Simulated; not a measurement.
U I, configuration [Rn] 5f3 6d1 7s2. Method: Dirac Kohn-Sham, PBE, spin-unpolarised, spherical densities, point nucleus; open shells fill j = l - 1/2 first; computed with a radial shooting solver on a logarithmic mesh with Libxc functionals.

Radial electron density D(r) = 4 pi r^2 rho(r):

```
   r/bohr * D(r) (the largest magnitude, 178, reaches the edge; | marks zero)
 0.000883 |     *
 0.001216 |        *
 0.001675 |             *
 0.002306 |                  *
 0.003176 |                          *
 0.004373 |                                 *
 0.006023 |                                        *
 0.008361 |                                           *
  0.01151 |                                          *
  0.01586 |                                      *
  0.02184 |                                       *
  0.03007 |                                               *
  0.04141 |                                                      *
  0.05703 |                                                *
  0.07853 |                                            *
   0.1082 |                                                    *
   0.1489 |                                             *
   0.2051 |                                *
   0.2825 |                                     *
    0.389 |                           *
   0.5357 |             *
   0.7377 |          *
    1.016 |     *
     1.41 |  *
    1.942 | *
    2.675 |*
    3.683 *
    5.072 *
    6.985 *
    9.619 *
    13.25 *
```

D(r) has 4 maxima, at r = 0.00877, 0.0421, 0.117, 0.292 bohr, and minima at 0.0180, 0.0743, 0.208 bohr, inside which lie 2.07, 10.90, 30.14 electrons.

The calculation behind this took 0.23 s on one thread (processor not recorded).
